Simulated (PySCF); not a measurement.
Someone meant to run HF/def2-SVP run with PySCF on CAuO, doublet, at a GFN2-xTB geometry (such geometries of metal compounds can be far from the true shape) (the multiplicity is a formal guess) (core potentials on Au).

The PySCF input:
```python
from pyscf import gto, scf

mol = gto.Mole()
mol.atom = '''
Au   -0.41863246   -0.41341977   -0.39163308
O     3.17455880    2.27088938    2.69362514
C     1.27924908    2.41550791    1.56500196
'''
mol.basis = 'def2-svp'
mol.ecp = {'Au': 'def2-svp'}
mol.charge = 0
mol.spin = 1
mol.verbose = 4
mol.build()

mf = scf.UHF(mol)
mf.kernel()
```

It wrote (shortened):

```
PySCF version 2.14.0

[INPUT] verbose = 4
[INPUT] num. atoms = 3
[INPUT] num. electrons = 33
[INPUT] charge = 0
[INPUT] spin (= nelec alpha-beta = 2S) = 1
[INPUT] symmetry False subgroup None
[INPUT] Mole.unit = angstrom
[INPUT] Symbol           X                Y                Z      unit          X                Y                Z       unit  Magmom
[...]
nuclear repulsion = 41.9923373245061
number of shells = 24
number of NR pGTOs = 105
number of NR cGTOs = 60
basis = def2-svp
ecp = {'Au': 'def2-svp'}

******** <class 'pyscf.scf.uhf.UHF'> ********
method = UHF
initial guess = minao
damping factor = 0
level_shift factor = 0
DIIS = <class 'pyscf.scf.diis.CDIIS'>
diis_start_cycle = 1
diis_space = 8
diis_damp = 0
SCF conv_tol = 1e-09
SCF conv_tol_grad = None
SCF max_cycles = 50
direct_scf = True
direct_scf_tol = 1e-13
number electrons alpha = 17  beta = 16
Set gradient conv threshold to 3.16228e-05
init E= -234.034350593565

cycle= 1 E= -245.972054193317  delta_E= -11.9  |g|=  1.1  |ddm|= 6.82

cycle= 2 E= -232.872852936341  delta_E= 13.1  |g|= 3.56  |ddm|= 4.39
cycle= 3 E= -246.612691497608  delta_E= -13.7  |g|= 0.476  |ddm|= 3.46
cycle= 4 E= -246.878188978028  delta_E= -0.265  |g|= 0.236  |ddm|= 1.26
cycle= 5 E= -246.912910637706  delta_E= -0.0347  |g|= 0.249  |ddm|= 0.812
cycle= 6 E= -246.951441406133  delta_E= -0.0385  |g|= 0.147  |ddm|= 0.176
cycle= 7 E= -246.992502886996  delta_E= -0.0411  |g|= 0.108  |ddm|= 0.292
cycle= 8 E= -246.961881805417  delta_E= 0.0306  |g|= 0.0978  |ddm|= 0.281
cycle= 9 E= -246.963893080367  delta_E= -0.00201  |g|= 0.0578  |ddm|= 0.434
cycle= 10 E= -246.966257027851  delta_E= -0.00236  |g|= 0.0554  |ddm|= 0.0411
cycle= 11 E= -246.955775251679  delta_E= 0.0105  |g|= 0.0424  |ddm|= 0.164
cycle= 12 E= -246.948706454224  delta_E= 0.00707  |g|= 0.0327  |ddm|= 0.214
cycle= 13 E= -246.949848789597  delta_E= -0.00114  |g|= 0.0148  |ddm|= 0.0448
cycle= 14 E= -246.950731461388  delta_E= -0.000883  |g|= 0.00815  |ddm|= 0.072
cycle= 15 E= -246.951276856463  delta_E= -0.000545  |g|= 0.00545  |ddm|= 0.0534
cycle= 16 E= -246.951540534231  delta_E= -0.000264  |g|= 0.00323  |ddm|= 0.0446
cycle= 17 E= -246.951629535975  delta_E= -8.9e-05  |g|= 0.00237  |ddm|= 0.0281
cycle= 18 E= -246.951664998782  delta_E= -3.55e-05  |g|= 0.00187  |ddm|= 0.0154
cycle= 19 E= -246.951672456134  delta_E= -7.46e-06  |g|= 0.00189  |ddm|= 0.0039
cycle= 20 E= -246.951658505714  delta_E= 1.4e-05  |g|= 0.00162  |ddm|= 0.00636
cycle= 21 E= -246.951647230489  delta_E= 1.13e-05  |g|= 0.00147  |ddm|= 0.00793
cycle= 22 E= -246.951647498434  delta_E= -2.68e-07  |g|= 0.00168  |ddm|= 0.00346
cycle= 23 E= -246.951652906743  delta_E= -5.41e-06  |g|= 0.00121  |ddm|= 0.00995
cycle= 24 E= -246.951657546471  delta_E= -4.64e-06  |g|= 0.00119  |ddm|= 0.00289
cycle= 25 E= -246.951658706181  delta_E= -1.16e-06  |g|= 0.00119  |ddm|= 0.000804
cycle= 26 E= -246.951655450571  delta_E= 3.26e-06  |g|= 0.00118  |ddm|= 0.00247
cycle= 27 E= -246.951652696004  delta_E= 2.75e-06  |g|= 0.00116  |ddm|= 0.00205
cycle= 28 E= -246.951648035987  delta_E= 4.66e-06  |g|= 0.00113  |ddm|= 0.00342
cycle= 29 E= -246.951644778394  delta_E= 3.26e-06  |g|= 0.00111  |ddm|= 0.00272
cycle= 30 E= -246.951646278303  delta_E= -1.5e-06  |g|= 0.00113  |ddm|= 0.000948
cycle= 31 E= -246.951644465003  delta_E= 1.81e-06  |g|= 0.00115  |ddm|= 0.0027
cycle= 32 E= -246.951639703675  delta_E= 4.76e-06  |g|= 0.00106  |ddm|= 0.003
cycle= 33 E= -246.951604097313  delta_E= 3.56e-05  |g|= 0.000813  |ddm|= 0.0321
cycle= 34 E= -246.951592081363  delta_E= 1.2e-05  |g|= 0.000412  |ddm|= 0.0257
cycle= 35 E= -246.951591154562  delta_E= 9.27e-07  |g|= 0.000327  |ddm|= 0.0103
cycle= 36 E= -246.951591243294  delta_E= -8.87e-08  |g|= 0.000284  |ddm|= 0.00114
cycle= 37 E= -246.951591550646  delta_E= -3.07e-07  |g|= 0.000251  |ddm|= 0.00222
cycle= 38 E= -246.951591635269  delta_E= -8.46e-08  |g|= 0.000257  |ddm|= 0.000827
cycle= 39 E= -246.951591540852  delta_E= 9.44e-08  |g|= 0.000215  |ddm|= 0.00103
cycle= 40 E= -246.951591485437  delta_E= 5.54e-08  |g|= 0.000171  |ddm|= 0.00133
cycle= 41 E= -246.951591680177  delta_E= -1.95e-07  |g|= 8.29e-05  |ddm|= 0.00353
cycle= 42 E= -246.951591687471  delta_E= -7.29e-09  |g|= 7.15e-05  |ddm|= 0.000632
cycle= 43 E= -246.951591720124  delta_E= -3.27e-08  |g|= 8.23e-05  |ddm|= 0.00072
cycle= 44 E= -246.951591703  delta_E= 1.71e-08  |g|= 6.38e-05  |ddm|= 0.000196
cycle= 45 E= -246.951591689662  delta_E= 1.33e-08  |g|= 3.5e-05  |ddm|= 0.000556
cycle= 46 E= -246.951591687971  delta_E= 1.69e-09  |g|= 2.32e-05  |ddm|= 0.000364
cycle= 47 E= -246.951591690249  delta_E= -2.28e-09  |g|= 1.69e-05  |ddm|= 0.000109
cycle= 48 E= -246.951591692104  delta_E= -1.86e-09  |g|= 1.1e-05  |ddm|= 0.000128
cycle= 49 E= -246.951591692399  delta_E= -2.95e-10  |g|= 8.68e-06  |ddm|= 3.59e-05
Extra cycle  E= -246.951591692701  delta_E= -3.01e-10  |g|= 8.45e-06  |ddm|= 2.35e-05
converged SCF energy = -246.951591692701  <S^2> = 0.79070882  2S+1 = 2.0403027
```

Problem. What went wrong, and how is it mended?

Solution. Coordinates in bohr were typed where the program reads ångström. The run ends without an error, but with the wrong result: -246.95159 Eh against -247.39693 Eh for the correct input (279.5 kcal/mol). Not all of that difference comes from the stretched bonds: at this geometry the SCF also settled on a UHF solution that is not the lowest, since cycle 7 had already reached a lower energy. Sign of the wrong unit: nuclear repulsion 41.99 Eh in place of 79.35 Eh. Mend: convert the coordinates to ångström or declare the unit.
```diff
 mol.atom = '''
-Au   -0.41863246   -0.41341977   -0.39163308
-O     3.17455880    2.27088938    2.69362514
-C     1.27924908    2.41550791    1.56500196
+    Au   -0.221531   -0.218772   -0.207243
+    O     1.679904    1.201703    1.425405
+    C     0.676949    1.278232    0.828163
 '''
```
